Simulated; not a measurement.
`CC(Cl)BS` + `CC1C=N1` → `BC(C)Cl` + `CC1(S)C=N1`  (formal exchange of groups at a B–S bond)

Program: an electronic-structure code. Geometries: PBE0-D4/def2-TZVP. ΔE: electronic, gas phase. CCSD(T)/CBS is the MP2 limit (def2-TZVPP, def2-QZVPP) plus CCSD(T) − MP2 in def2-TZVPP, frozen cores. Functionals use def2-TZVPP. Each species was taken in one conformer, which may not be the lowest. Close contacts that the SMILES don't draw, and that count in the energies: Cl···B 2.13 Å in `BC(C)Cl`.

`CC(Cl)BS`:

```xyz
11

C    -0.371   -1.217    0.043
C    -0.684    0.231   -0.239
Cl   -1.667    0.930    1.118
B     0.473    1.299   -0.295
S     2.140    1.054    0.256
H    -1.284   -1.811    0.116
H     0.178   -1.335    0.979
H     0.237   -1.624   -0.771
H    -1.328    0.320   -1.116
H     0.247    2.386   -0.730
H     2.058   -0.233    0.638
```

`CC1C=N1`:

```xyz
9

C    -0.130    1.090   -0.183
C    -0.403   -0.379   -0.062
C     0.624   -1.352    0.224
N    -0.043   -1.084    1.243
H    -0.937    1.674    0.268
H     0.803    1.357    0.318
H    -0.051    1.387   -1.233
H    -1.330   -0.723   -0.517
H     1.468   -1.971   -0.057
```

`BC(C)Cl`:

Z-matrix (Å, degrees):
```
B
Cl 1 2.129
C 1 1.558 2 58.2
H 1 1.193 2 107.3 3 114.8
H 1 1.195 2 107.1 3 -113.1
C 3 1.496 1 123.3 2 -107.0
H 3 1.088 1 117.9 2 99.3
H 6 1.095 3 107.7 1 -87.5
H 6 1.092 3 112.7 1 153.7
H 6 1.091 3 111.2 1 30.5
```

`CC1(S)C=N1`:

Z-matrix (Å, degrees):
```
C
C 1 1.500
H 1 1.090 2 110.0
H 1 1.093 2 110.4 3 -119.8
H 1 1.093 2 110.9 3 120.3
S 2 1.801 1 111.2 3 177.6
C 2 1.432 1 123.9 3 -23.7
N 2 1.509 1 119.0 3 36.0
H 6 1.341 2 96.3 1 -178.5
H 7 1.084 2 153.0 1 -83.4
```

```json
{"species": "`CC(Cl)BS`", "r2SCAN energy (Eh)": "-963.03341"}
{"species": "`CC1C=N1`", "r2SCAN energy (Eh)": "-171.95973"}
{"species": "`BC(C)Cl`", "r2SCAN energy (Eh)": "-564.80578"}
{"species": "`CC1(S)C=N1`", "r2SCAN energy (Eh)": "-570.14101"}
```

Work out ΔE.

ΔE = (-564.80578) + (-570.14101) − (-963.03341) − (-171.95973) = 0.04635 Eh = +121.7 kJ/mol. CCSD(T)/CBS gives +124.1 kJ/mol.

Largest T1 diagnostic among the species: 0.012.

From PBE to PBE0 (25 % exact exchange), in def2-TZVPP and without D4, ΔE moves by +3.7 kJ/mol. In def2-TZVPP, CCSD(T) changes the Hartree–Fock value by −10.5 kJ/mol (the triples alone add −3.3 kJ/mol) and MP2 changes it by −15.0 kJ/mol.

Wall times of runs on species here (9 to 11 atoms): PBE0-D4/def2-TZVPP single point (4 runs), 1.9 to 6 s each on 2 to 4 threads; MP2/def2-QZVPP single point (4 runs), 15 to 42 s each on 2 to 4 threads; PBE0-D4/def2-TZVP relaxation (4 runs), 18 to 56 s each on 2 to 4 threads; CCSD(T)/def2-TZVPP single point (4 runs), 57 s to 2.7 min each on 2 to 4 threads; PBE0-D4/def2-TZVP vibrational analysis (2 runs), 97 s to 4.3 min each on 2 threads. They ran on various Arm Neoverse and Intel Xeon processors. The hosts were shared, and the program was a development build.
